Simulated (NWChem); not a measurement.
```json
[
 {"": "A", "SMILES": "[NH]=[Ti]([OH])[F]", "formula": "TiNH2OF", "geometry optimised at": "PBE-D3(BJ)/def2-SVP"},
 {"": "B", "SMILES": "C1=COC=CO1", "formula": "C4H4O2", "geometry optimised at": "PBE-D3(BJ)/def2-SVP"},
 {"": "C", "SMILES": "[SiH3][GeH]([Cl])[Cl]", "formula": "GeSiH4Cl2", "geometry optimised at": "PBE-D3(BJ)/def2-SVP"},
 {"": "D", "SMILES": "Cl[Si]1(Cl)N=CO1", "formula": "CHCl2NOSi", "geometry optimised at": "PBE-D3(BJ)/def2-SVP"}
]
```

**Question.** Rank by vertical ionisation energy (ΔSCF), lowest first, as NWChem gives it at PBE0/6-31G*. Flexible species stand in one conformer each, which need not be the lowest.

**Answer.** B (7.51 eV), A (9.48 eV), C (10.25 eV), D (10.83 eV)
